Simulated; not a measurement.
`[SiH3]N=C1CC1` + `BB[SiH2]C` → `C[SiH2]B[SiH3]` + `BN=C1CC1`  (redistribution)

Program: an electronic-structure code. Geometries: PBE0-D4/def2-TZVP. ΔE: electronic, gas phase. CCSD(T)/CBS adds triple-zeta CCSD(T) − MP2 to the extrapolated MP2 energy (def2 sets, frozen cores). DFT in def2-TZVPP. B3LYP here is the variant with VWN-RPA as its local correlation; programs differ in this. One conformer a species, not always the lowest.

Question: Is it downhill or uphill in electronic energy at CCSD(T)/CBS, and by how much? (An estimate is asked.)

Answer: The calculation gave: Downhill: ΔE = -13.4 kcal/mol.

Question: What do these levels give: B3LYP-D4, B2PLYP, r2SCAN, CCSD/def2-TZVPP, MP2/def2-QZVPP, HF/CBS(def2)? (Estimate.)

Answer: Computed: B3LYP-D4 -14.8, B2PLYP -13.8, r2SCAN -14.5, CCSD/def2-TZVPP -13.2, MP2/def2-QZVPP -12.5, HF/CBS(def2) -9.0 kcal/mol.

Largest T1 diagnostic among the species: 0.015.

From PBE to PBE0 (25 % exact exchange), in def2-TZVPP and without D4, ΔE moves by +1.6 kcal/mol. In def2-TZVPP, CCSD(T) changes the Hartree–Fock value by −4.6 kcal/mol (the triples alone add −0.6 kcal/mol) and MP2 changes it by −3.6 kcal/mol.

Wall times of runs on species here (11 to 13 atoms): PBE0-D4/def2-TZVPP single point (4 runs), 2.9 to 4.9 s each; CCSD(T)/def2-TZVPP single point (4 runs), 2.8 to 10 min each. They ran on 2 to 4 threads of various Arm Neoverse and Intel Xeon processors. The hosts were shared, and the program was a development build.
